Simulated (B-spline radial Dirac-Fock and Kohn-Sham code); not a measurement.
## Elastic scattering of 162 eV electrons by neutral californium

Level of theory: relativistic (Dirac) partial waves in the static field of the Dirac-Fock atom with Furness-McCarthy exchange, without polarisation or absorption potentials; a radial finite-basis atomic code. Below a few hundred eV the neglected polarisation potential matters, most of all at small angles.

```
θ (°)  dσ/dΩ (Å²/sr)  Sherman function
    0           35.5             0.000
   10           9.46            -0.006
   20          0.828            -0.114
   30          0.555            -0.009
   40          0.470             0.187
   50          0.288             0.329
   60          0.123             0.224
   70          0.116            -0.407
   80          0.305            -0.251
   90          0.428            -0.130
  100          0.278            -0.054
  110         0.0688             0.206
  120         0.0943             0.230
  130          0.221             0.061
  140          0.151            -0.003
  150         0.0426            -0.295
  160          0.347            -0.051
  170           1.02            -0.013
  180           1.38             0.000
```

Q: What integrated cross sections go with this distribution?

A: The total elastic cross section is 5.85 Å², the first transport cross section 2.93 Å² and the second, weighted with (3/2) sin²θ, 3.04 Å². The mean deflection is ⟨1 − cos θ⟩ = 0.501, and 23 % of the collisions scatter beyond 90°.

On this grid of angles the cross section has minima near 70°, 110°, 150°, from interference among the few low partial waves with large phase shifts.

Phase shifts modulo π (rad) for κ = −1 to −5: -0.609, -0.066, 0.336, 0.195, -0.946.

Values without a named source are computed, but for edge energies of neutral atoms, which are taken from tables.
